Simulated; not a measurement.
Consider the germylene formation by 1,1-elimination: `[GeH3][c]1ccccc1` → `[GeH2]` + benzene.

Computed with an electronic-structure code on PBE0-D4/def2-TZVP structures; ΔE is electronic, products minus reactants. CBS: MP2 limit from def2 TZ/QZ plus the TZ coupled-cluster correction, frozen cores. DFT in def2-TZVPP. HSE06 is defined as in plane-wave codes. For Ge outer-core shells are correlated without core-valence functions, which leaves a few kJ/mol of doubt a bond. Scalar relativity is left out up to krypton.

Question: Is it downhill or uphill in electronic energy at CCSD(T)/CBS, and by how much? (Estimate.)

Answer: The calculation gave: Uphill: ΔE = +37.4 kcal/mol.

Question: What do these levels give: r2SCAN-D4, HSE06-D4, CAM-B3LYP-D4, CCSD(T)/def2-SVP, HF/def2-TZVPP, HF/def2-QZVPP? (Best estimate.)

Answer: Computed: r2SCAN-D4 39.2, HSE06-D4 37.8, CAM-B3LYP-D4 34.9, CCSD(T)/def2-SVP 35.7, HF/def2-TZVPP 28.1, HF/def2-QZVPP 27.7 kcal/mol.

Largest T1 diagnostic among the species: 0.012.

From BLYP to BHLYP (50 % exact exchange), in def2-TZVPP and without D4, ΔE moves by +6.1 kcal/mol. The D4 term adds +4.0 kcal/mol with B3LYP and +2.2 kcal/mol with PBE0; it sums over pairs of atoms, weighted by their polarisabilities, and B3LYP, whose exchange is more repulsive, gets the larger term. At CCSD(T), def2-SVP lies −1.6 kcal/mol from the extrapolated value and def2-TZVPP +1.4 kcal/mol.

B3LYP here is the variant with VWN-RPA as its local correlation; programs differ in this.

Wall times of runs on species here (3 to 15 atoms): PBE0-D4/def2-TZVPP single point (3 runs), 0.55 to 8 s each on 2 to 4 threads, plus one NVIDIA H100 GPU for one of the runs; PBE0-D4/def2-TZVP vibrational analysis (2 runs), 3 s to 3.5 min each on 2 threads, plus one NVIDIA H100 GPU for one of the runs. They ran on AMD EPYC 7R13 or Arm Neoverse V1 (where recorded). Some hosts and some GPUs were shared with other jobs. The program was a development build.
